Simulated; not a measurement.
Input (B2PLYP/def2-TZVPD):

Input:
```yaml
crystal:
  periodic: [false, false, false]
  atoms:
    - {symbol: C, position_ang: [-1.39407427, 0.31125933, 0.08560637]}
    - {symbol: S, position_ang: [0.21812812, -0.47731152, -0.16050843]}
    - {symbol: O, position_ang: [1.25021987, 0.54878991, 0.20740210]}
    - {symbol: H, position_ang: [-1.49404191, 0.60737804, 1.12971549]}
    - {symbol: H, position_ang: [-2.16499402, -0.41525214, -0.17549729]}
    - {symbol: H, position_ang: [-1.46832735, 1.18698323, -0.55893828]}
basis:
  gaussian:
    orbitals: def2-TZVPD
hamiltonian:
  xc: {name: B2PLYP}
total_charge: -1
magnetization: {spin_polarized: false}
correlation: {electrons: outside_noble_gas}
```

Output:

```
Functional definition: B2PLYP
integrals: 0.15 GiB planned
991 factors; integrals over basis functions are off by at most 9.5e-4 eV
mean field: 0.57 GiB planned
mean field evaluation 1: about -13956.4925 eV, gradient 3.0e1 eV
mean field evaluation 2: about -13956.7368 eV, gradient 3.0e1 eV
mean field evaluation 4: about -13958.4334 eV, gradient 6.7e0 eV
mean field evaluation 8: about -13958.5188 eV, gradient 6.0e-1 eV
mean field evaluation 16: about -13958.5195 eV, gradient 1.5e-4 eV
mean field -13958.51954881 eV, -512.9661319944 hartree, gradient 9.8e-6 eV, S^2 0.000000; 0 other end points of the search recorded, 0 dependent functions left out
7 core orbitals not correlated
reference -13958.51970754 eV, -512.9661378276 hartree; 10, 10 occupied and 133, 133 virtual orbitals, 991 factors
second order -20.17723578 eV of doubles, -0.00000000 eV of singles
Total energy: -13963.96756120 eV, -513.1663427569 hartree
```

This state (charge -1, singlet) is run at the relaxed geometry of the species with charge 0 and multiplicity 2.
